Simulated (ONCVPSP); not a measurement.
**Cu (Z = 29): ONCV pseudisation with LDA (Perdew-Wang 92), scalar-relativistic reference atom.**

Input for ONCVPSP 4.0.1:

```
# ATOM AND REFERENCE CONFIGURATION
# atsym  z   nc   nv     iexc    psfile
  Cu 29.00    3    3  -001012      upf
#
#   n    l    f
    1    0    2.00
    2    0    2.00
    2    1    6.00
    3    0    2.00
    3    1    6.00
    3    2    9.00
#
# PSEUDOPOTENTIAL AND OPTIMIZATION
# lmax
    2
#
#   l,   rc,      ep,       ncon, nbas, qcut
    0    0.90    0.00    3    8   10.20
    1    0.80    0.00    4    7   10.90
    2    0.95    0.00    3    8   20.00
#
# LOCAL POTENTIAL
# lloc, lpopt,  rc(5),   dvloc0
    4    5    0.70    3.00
#
# VANDERBILT-KLEINMAN-BYLANDER PROJECTORs
# l, nproj, debl
    0    1    0.60
    1    2    2.20
    2    2    1.00
#
# MODEL CORE CHARGE
# icmod, fcfact, rcfact
    3    2.25    1.35
#
# LOG DERIVATIVE ANALYSIS
# epsh1, epsh2, depsh
   -7.00    5.00    0.04
#
# OUTPUT GRID
# rlmax, drl
    6.00    0.01
#
# TEST CONFIGURATIONS
# ncnf
    4
# nvcnf
#   n    l    f
    4
    3    0    2.00
    3    1    6.00
    3    2   10.00
    4    0    1.00
#
    3
    3    0    2.00
    3    1    6.00
    3    2   10.00
#
    3
    3    0    2.00
    3    1    6.00
    3    2    8.00
#
    4
    3    0    2.00
    3    1    5.00
    3    2   10.00
    4    0    1.00
#
```

Command:

```bash
oncvpsp.x < Cu.dat > Cu.out
```

Resulting log (shortened: citation, most of the input echo, consistency checks and plot data are left out):

```
ONCVPSP  (Optimized Norm-Conservinng Vanderbilt PSeudopotential)
scalar-relativistic version 4.0.1

#   n    l    f        energy (Ha)
    1    0    2.00    -3.2556607E+02
    2    0    2.00    -3.9917286E+01
    2    1    6.00    -3.4626004E+01
    3    0    2.00    -5.1374196E+00
    3    1    6.00    -3.5857915E+00
    3    2    9.00    -1.1019525E+00

Reference configufation results
  iterations    24
  all-electron total energy (Ha)   -1.65115671D+03

Begin loop to  construct optimized pseudo wave functions
and semi-local pseudopoentials for all angular momenta

Calculating optimized projector #   1

 for l=   0

    Fraction of norm inside rc  0.784876
    Optimizing pswf for qcut=  10.19 a_B^-1,  ecut=  51.88 Ha
    Residual kinetic energy error=  3.72D-04 Ha

    Energy error per electron        Cutoff
         Ha          eV             Ha
         0.01000     0.27211       36.60
         0.00100     0.02721       47.11
         0.00010     0.00272      167.72
         0.00001     0.00027      363.79

WARNING wellstate: negative energy specified for n= 4 l=  1
WARNING scattering state with energy  0.25000000
WARNING will be used for the first projector

   Wellstate for l =  1  n =  5
     eigenvalue =   0.2500
     asymptotic potential =   0.7500
     half-point radius =  4.0153

Calculating optimized projector #   1

 for l=   1

    Fraction of norm inside rc  0.630354
    Optimizing pswf for qcut=  10.89 a_B^-1,  ecut=  59.31 Ha
    Residual kinetic energy error=  5.91D-04 Ha

    Energy error per electron        Cutoff
         Ha          eV             Ha
         0.01000     0.27211       33.80
         0.00100     0.02721       43.56
         0.00010     0.00272      196.08
         0.00001     0.00027      238.74

Calculating optimized projector #   2

 for l=   1

    Fraction of norm inside rc  0.019956
    Optimizing pswf for qcut=  10.89 a_B^-1,  ecut=  59.31 Ha
    Residual kinetic energy error=  4.05D-05 Ha

    Energy error per electron        Cutoff
         Ha          eV             Ha
         0.01000     0.27211       23.80
         0.00100     0.02721       33.71
         0.00010     0.00272       42.82
         0.00001     0.00027      111.08

WARNING wellstate: negative energy specified for n= 4 l=  2
WARNING scattering state with energy  0.25000000
WARNING will be used for the first projector

   Wellstate for l =  2  n =  4
     eigenvalue =   0.2500
     asymptotic potential =   0.7500
     half-point radius =  2.5082

Calculating optimized projector #   1

 for l=   2

    Fraction of norm inside rc  0.618001
    Optimizing pswf for qcut=  20.01 a_B^-1,  ecut= 200.21 Ha
    Residual kinetic energy error=  2.92D-09 Ha

    Energy error per electron        Cutoff
         Ha          eV             Ha
         0.01000     0.27211      103.60
         0.00100     0.02721      126.54
         0.00010     0.00272      145.63
         0.00001     0.00027      162.49

Calculating optimized projector #   2

 for l=   2

    Fraction of norm inside rc  0.072192
    Optimizing pswf for qcut=  20.01 a_B^-1,  ecut= 200.21 Ha
    Residual kinetic energy error=  8.88D-10 Ha

    Energy error per electron        Cutoff
         Ha          eV             Ha
         0.01000     0.27211       85.69
         0.00100     0.02721      113.02
         0.00010     0.00272      134.85
         0.00001     0.00027      153.27

Construct Vanderbilt / Kleinmman-Bylander projectors

B matrix Hermiticity error, ll=   1
   1   2   -3.9494E-04

  Orthonormal projector coefficients  1.0430E+01  2.0624E+00

B matrix Hermiticity error, ll=   2
   1   2    1.6802E-04

  Orthonormal projector coefficients -1.6943E+01 -3.7415E+00

Model core correction analysis
  based on d2Exc/dn_idn_j

d2excae - all-electron derivatives

   -4.148244D-02   -3.894531D-02   -3.016884D-02
   -3.894541D-02   -3.754169D-02   -2.964053D-02
   -3.016908D-02   -2.964068D-02   -2.786499D-02

d2excps - pseudofunction derivatives with no core correction

   -4.448530D-02   -4.156241D-02   -3.435750D-02
   -4.156256D-02   -4.005977D-02   -3.367514D-02
   -3.435775D-02   -3.367529D-02   -3.074807D-02

rms 2nd derivative error    3.415888E-03

rmatch, rhocmatch    0.3458   85.6632

Teter function model core charge with specified parameters

d2excps - pseudofunction derivatives with core correction

   -4.118667D-02   -3.960383D-02   -3.276016D-02
   -3.960386D-02   -3.865556D-02   -3.245575D-02
   -3.276033D-02   -3.245588D-02   -2.966161D-02

rms 2nd derivative error    1.963656E-03

Pseudoatom total energy -195.709720

Diagnostic tests using Vanderbilt-Kleinman-Bylander pseudopotentials
  1 or more projectors used as specified by nproj input data

   l    rcore       rmatch      e in        delta e   norm test  slope test

   0   0.9005441   0.9278866  -5.1374196   0.0001850   0.9999932   1.0000762

   1   0.8037914   0.8281963  -3.5857915  -0.0000635   1.0002228   1.0002999
   1   0.8037914   0.8281963   0.2500000   0.0000594   1.0005540   1.0005540

   2   0.9503571   0.9792120  -1.1019525  -0.0000100   1.0001562   1.0001512
   2   0.9503571   0.9792120   0.2500000  -0.0000238   1.0003462   1.0003462

 Testing for bound ghosts
   n   l    E NL Schr. Eq   E Basis Diag.   E Cutoff

   1   0       -5.137235       -5.137214    232.56

   2   1       -3.585855       -3.581892    343.54

   3   2       -1.101962       -1.085005    381.04

 Testing for highly-localized positive-energy ghosts
       l    <radius>/rc     E Basis Diag.   E Cutoff

Test configuration 0

   n   l     f        eae           eps        diff
   1   0  2.0000 -325.56606652
   2   0  2.0000  -39.91728589
   2   1  6.0000  -34.62600406
   3   0  2.0000   -5.13741963   -5.13723460    1.85D-04
   3   1  6.0000   -3.58579148   -3.58585497   -6.35D-05
   3   2  9.0000   -1.10195248   -1.10196245   -9.98D-06

    Total energies and differences
      AE_ref= -1.65115671D+03  AE_tst= -1.65115671D+03  dif=  0.00D+00
      PS_ref= -1.95709720D+02  PS_tst= -1.95709720D+02  dif=  7.67D-13
      PSP excitation error= -7.67D-13

Test configuration 1

psatom: WARNING lschvkbb convergence error n,l,iter=   1   0  54
ea(ii),et,emin,emax -4.517596E+00 -4.510448E+00 -4.510448E+00 -4.510213E+00
run_config: WARNING for fully non-local PS atom, stg. 1
 WARNING no output for configuration 2

Test configuration 2

psatom: WARNING lschvkbb convergence error n,l,iter=   1   0  54
ea(ii),et,emin,emax -4.517596E+00 -4.510448E+00 -4.510448E+00 -4.510213E+00
run_config: WARNING for fully non-local PS atom, stg. 1
 WARNING no output for configuration 3

Test configuration 3

   n   l     f        eae           eps        diff
   1   0  2.0000 -326.33765681
   2   0  2.0000  -40.70874886
   2   1  6.0000  -35.41544802
   3   0  2.0000   -5.88589633   -5.88688862   -9.92D-04
   3   1  6.0000   -4.32660177   -4.32728819   -6.86D-04
   3   2  8.0000   -1.80999410   -1.80954047    4.54D-04

    Total energies and differences
      AE_ref= -1.65115671D+03  AE_tst= -1.64970991D+03  dif=  1.45D+00
      PS_ref= -1.95709720D+02  PS_tst= -1.94262976D+02  dif=  1.45D+00
      PSP excitation error=  5.28D-05

Test configuration 4

   n   l     f        eae           eps        diff
   1   0  2.0000 -325.36473794
   2   0  2.0000  -39.58919662
   2   1  6.0000  -34.31291538
   3   0  2.0000   -4.77724639   -4.76580502    1.14D-02
   3   1  5.0000   -3.22458660   -3.21296109    1.16D-02
   3   2 10.0000   -0.73536438   -0.72835036    7.01D-03
   4   0  1.0000   -0.51546968   -0.52649092   -1.10D-02

    Total energies and differences
      AE_ref= -1.65115671D+03  AE_tst= -1.64934312D+03  dif=  1.81D+00
      PS_ref= -1.95709720D+02  PS_tst= -1.93912041D+02  dif=  1.80D+00
      PSP excitation error=  1.59D-02
```

The run took about 2.9 s on one core of a shared server CPU.
